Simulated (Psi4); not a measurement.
O2Ti (SMILES [O]=[Ti]=[O]), singlet, at a GFN2-xTB geometry (such geometries of metal compounds can be far from the true shape).

Here is a job for Psi4.
```
memory 2 GB

molecule {
0 1
  Ti    0.23899428    0.04573060    0.28655580
  O     0.69526851    0.11672313   -1.27662119
  O    -1.35250277   -0.24248227    0.48859274
}

set basis def2-svp

energy('m06-2x')
print_variables()
```

Give the dipole moment at the level M06-2X/def2-SVP in Psi4 1.11.

6.83 D

What nuclear repulsion energy does M06-2X/def2-SVP give?

126.6973 Eh

Estimate the number of basis functions that M06-2X/def2-SVP returns for this input.

59
